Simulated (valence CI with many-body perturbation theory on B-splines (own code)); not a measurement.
## E1 line list for Fm69+

Method: configuration interaction combined with many-body perturbation theory (CI+MBPT): three valence electrons over a frozen Dirac-Fock core [Ar] 3d10, a basis of 11 s, 11 p, 10 d, 8 f, 5 g, 2 h functions for each j, with the one-electron correlation potential Σ1, the two-electron term Σ2, the three-electron term Σ3, Breit, model QED; selected CI, second order for the rest, scaled by the run's own slope (own B-spline code, finite nucleus).

The last digits are not significant, and no measured levels were compared; by estimate large intervals hold to a few tenths of a per cent, small ones and those within an open d or f shell to about a per cent.

Lines 151 to 200 of 568 in falling wavelength, among levels below 17665 × 10³ cm⁻¹, chosen from the strongest by gf and those to the six lowest levels. Wavelengths and rates use the calculated energies. Electric multipoles are in the length gauge, E1 and E2 with the static RPA response of the core. Weak lines are less certain than strong ones. Lines between different terms over intervals too small for the method are left out, as are lines whose strength nearly cancels. The highest levels of a list are the least certain.

Levels are named by their leading jj configuration (3d3/2^4 stands for four electrons in 3d with j = 3/2), which in mixed levels can hold well under half, so a name can repeat and another be missing. Letters in brackets count levels of one name in rising energy.

```csv
λ vac (Å),Upper,Lower,A (s⁻¹),S (a.u.)
36.12,(4p1/2 4p3/2 4d5/2) J=3/2 [a],(4p1/2 4p3/2^2) J=3/2,6.18e+11,5.75e-02
36.11,(4s 4d5/2 4f7/2) J=7/2 [b],(4s 4p3/2 4f7/2) J=7/2 [b],3.70e+11,6.88e-02
36.09,(4p1/2 4p3/2 4d5/2) J=5/2 [a],(4p1/2 4p3/2^2) J=5/2,5.78e+11,8.05e-02
36.07,(4s 4p1/2 4d5/2) J=5/2 [a],(4s 4p1/2 4p3/2) J=5/2,3.87e+10,5.37e-03
36.04,(4p1/2 4d5/2^2) J=5/2,(4p1/2 4p3/2 4d5/2) J=7/2 [b],2.66e+11,3.69e-02
36.01,(4s 4d3/2 4d5/2) J=5/2 [b],(4s 4p3/2 4d3/2) J=3/2 [b],2.35e+11,3.25e-02
35.98,(4s 4d5/2 4f7/2) J=9/2 [a],(4s 4p3/2 4f7/2) J=9/2 [a],5.69e+11,1.31e-01
35.94,(4p1/2 4d3/2 4d5/2) J=5/2 [a],(4p1/2 4p3/2 4d3/2) J=3/2 [a],2.70e+11,3.72e-02
35.94,(4s 4d3/2 4d5/2) J=1/2,(4s 4p3/2 4d3/2) J=1/2 [b],9.31e+11,4.27e-02
35.91,(4s 4d5/2 4f5/2) J=9/2 [b],(4s 4p3/2 4f7/2) J=7/2 [a],4.24e+11,9.69e-02
35.89,(4s 4d5/2 4f5/2) J=5/2 [b],(4s 4p3/2 4f5/2) J=5/2 [b],3.34e+11,4.57e-02
35.88,(4s 4p1/2 4d5/2) J=3/2,(4s 4p1/2 4p3/2) J=1/2,9.05e+11,8.25e-02
35.86,(4p1/2 4d3/2 4d5/2) J=7/2 [a],(4p1/2 4p3/2 4d3/2) J=5/2 [a],3.38e+11,6.15e-02
35.85,(4s 4d5/2 4f7/2) J=5/2 [b],(4s 4p3/2 4f7/2) J=5/2 [b],4.01e+11,5.47e-02
35.84,(4s 4p1/2 4d5/2) J=5/2 [b],(4s 4p1/2 4p3/2) J=3/2 [b],8.71e+11,1.19e-01
35.84,(4s 4d5/2 4f7/2) J=13/2,(4s 4p3/2 4f7/2) J=11/2,1.13e+12,3.59e-01
35.78,(4s 4d5/2 4f5/2) J=11/2,(4s 4p3/2 4f5/2) J=9/2,1.67e+12,4.54e-01
35.72,(4s 4d5/2 4f5/2) J=1/2 [b],(4s 4p3/2 4f5/2) J=3/2 [b],1.32e+12,5.92e-02
35.62,(4s 4d5/2 4f5/2) J=3/2 [b],(4s 4p3/2 4f5/2) J=5/2 [b],4.41e+11,3.93e-02
35.62,(4s 4d5/2 4f7/2) J=7/2 [a],(4s 4p3/2 4f7/2) J=5/2 [a],5.24e+11,9.36e-02
35.61,(4s 4d5/2^2) J=3/2,(4s 4p3/2 4d5/2) J=1/2,7.92e+11,7.06e-02
35.60,(4s 4d5/2 4f7/2) J=9/2 [a],(4s 4p3/2 4f7/2) J=7/2 [a],2.69e+11,5.99e-02
35.60,(4s 4p1/2 4d5/2) J=3/2,(4s 4p1/2 4p3/2) J=3/2 [b],2.69e+11,2.40e-02
35.57,(4p1/2 4d3/2 4d5/2) J=5/2 [a],(4p1/2 4p3/2 4d3/2) J=5/2 [a],5.04e+11,6.71e-02
35.55,(4s 4d5/2^2) J=1/2,(4s 4p3/2 4d5/2) J=3/2 [b],1.46e+12,6.46e-02
35.55,(4s 4d5/2 4f7/2) J=3/2 [a],(4s 4p3/2 4f7/2) J=3/2,9.47e+11,8.40e-02
35.51,(4s 4d3/2 4d5/2) J=3/2 [b],(4s 4p3/2 4d3/2) J=3/2 [b],7.42e+11,6.55e-02
35.50,(4s 4d5/2 4f5/2) J=9/2 [a],(4s 4p3/2 4f5/2) J=7/2 [a],1.26e+12,2.78e-01
35.48,(4s 4d3/2 4d5/2) J=5/2 [a],(4s 4p3/2 4d3/2) J=5/2 [a],3.72e+11,4.92e-02
35.47,(4p1/2 4d3/2 4d5/2) J=3/2 [a],(4p1/2 4p3/2 4d3/2) J=3/2 [a],6.61e+11,5.83e-02
35.42,(4s 4d5/2^2) J=9/2,(4s 4p3/2 4d5/2) J=7/2 [a],1.38e+12,3.03e-01
35.39,(4p1/2^2 4d5/2) J=5/2,(4p1/2^2 4p3/2) J=3/2,9.65e+11,1.27e-01
35.38,(4p1/2 4d5/2^2) J=1/2,(4p1/2 4p3/2 4d5/2) J=1/2,6.20e+11,2.71e-02
35.34,(4p1/2 4d5/2^2) J=1/2,(4p1/2 4p3/2 4d5/2) J=3/2 [b],1.62e+12,7.06e-02
35.34,(4p1/2 4p3/2 4d5/2) J=3/2 [b],(4p1/2 4p3/2^2) J=1/2,1.00e+12,8.75e-02
35.31,(4p1/2 4p3/2 4d5/2) J=1/2,(4p1/2 4p3/2^2) J=1/2,1.30e+12,5.63e-02
35.30,(4s 4d3/2 4f5/2) J=5/2 [a],(4s 4d3/2^2) J=5/2,1.93e+11,2.51e-02
35.28,(4s 4d5/2 4f5/2) J=7/2 [a],(4s 4p3/2 4f5/2) J=5/2 [a],1.19e+12,2.06e-01
35.27,(4s 4d5/2 4f7/2) J=5/2 [a],(4s 4p3/2 4f7/2) J=5/2 [a],4.86e+11,6.32e-02
35.26,(4s 4p3/2 4d5/2) J=5/2 [a],(4s 4p3/2^2) J=5/2,9.12e+11,1.18e-01
35.26,(4s 4d5/2 4f7/2) J=5/2 [b],(4s 4p3/2 4f7/2) J=7/2 [b],2.21e+11,2.86e-02
35.25,(4p1/2 4d3/2 4d5/2) J=3/2 [b],(4p1/2 4p3/2 4d3/2) J=3/2 [b],4.62e+11,3.99e-02
35.25,(4p1/2 4d3/2 4d5/2) J=1/2,(4p1/2 4p3/2 4d3/2) J=1/2 [a],9.90e+11,4.28e-02
35.21,(4s 4d5/2 4f7/2) J=3/2 [b],(4s 4p3/2 4f7/2) J=5/2 [b],9.43e+11,8.12e-02
35.19,(4s 4p3/2 4d5/2) J=1/2,(4s 4p3/2^2) J=1/2,1.40e+12,6.00e-02
35.13,(4s 4d5/2 4f5/2) J=9/2 [a],(4s 4d3/2 4d5/2) J=7/2 [b],2.76e+11,5.90e-02
35.11,(4s 4p1/2 4f5/2) J=5/2 [b],(4s 4p1/2 4d3/2) J=3/2 [b],5.68e+11,7.28e-02
35.06,(4s 4d5/2 4f7/2) J=9/2 [b],(4s 4p3/2 4f7/2) J=9/2 [b],3.05e+11,6.49e-02
35.03,(4s 4d5/2 4f5/2) J=5/2 [a],(4s 4p3/2 4f5/2) J=3/2 [a],6.92e+11,8.80e-02
34.98,(4s 4p1/2 4d5/2) J=7/2,(4s 4p1/2 4p3/2) J=5/2,1.01e+12,1.71e-01
```

Time and hardware: the calculation behind this took 2.3 min (wall time) on one thread of Intel Xeon Platinum 8259CL (Skylake/Cascade Lake). The host was shared, so the time is rough.
